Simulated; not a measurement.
One change: `[F][Zn][CH2]S` becomes `[F][Zn][CH2]Cl`.

PBE0-D4/def2-TZVP geometries, multiplicity 1. Each molecule was computed in one conformer, which needn't be the lowest.

Scalar relativity is left out up to krypton.

| property | `[F][Zn][CH2]S` |
| --- | --- |
| size of the dipole moment (B3LYP/def2-TZVPP) / D | 2.30 |
| HOMO energy (B3LYP/def2-TZVPP) / eV | -6.62 |
| ideal-gas entropy at 298 K and 1 bar (rigid rotor, harmonic PBE0-D4/def2-TZVP) / J/(mol·K) | 334 |
| HOMO energy (PBE0/def2-TZVPP) / eV | -6.82 |
| LUMO energy (B3LYP/def2-TZVPP) / eV | -1.33 |
| LUMO energy (ωB97M-V/def2-TZVPP) / eV | 0.58 |

(1) What does the change do to each property? (Best estimate.)

## Answers

(1) Computed: 
| property | `[F][Zn][CH2]Cl` | shift |
| --- | --- | --- |
| size of the dipole moment (B3LYP/def2-TZVPP) / D | 2.61 | 0.31 |
| HOMO energy (B3LYP/def2-TZVPP) / eV | -7.76 | -1.14 |
| ideal-gas entropy at 298 K and 1 bar (rigid rotor, harmonic PBE0-D4/def2-TZVP) / J/(mol·K) | 324 | -10 |
| HOMO energy (PBE0/def2-TZVPP) / eV | -7.96 | -1.14 |
| LUMO energy (B3LYP/def2-TZVPP) / eV | -1.37 | -0.04 |
| LUMO energy (ωB97M-V/def2-TZVPP) / eV | 0.53 | -0.05 |

The zero-point energy changes by -22.1 kJ/mol with -3 modes. Dipoles are sizes alone; their direction can turn.

B3LYP here is the variant with VWN-RPA as its local correlation; programs differ in this.

Positive LUMOs are unbound, so they and the gaps depend on the basis.

Wall times of runs on species here (6 to 7 atoms): PBE0-D4/def2-TZVPP single point (2 runs), 2.2 to 2.7 s each; B97M-V/def2-TZVPP single point (2 runs), 6 to 8 s each; wB97M-V/def2-TZVPP single point (2 runs), 8 to 9.5 s each; PBE0-D4/def2-TZVP relaxation (2 runs), 14 to 19 s each; PBE0-D4/def2-TZVP vibrational analysis (2 runs), 62 to 78 s each. They ran on 4 threads of Arm Neoverse V1 (where recorded). Some hosts were shared, and the program was a development build.
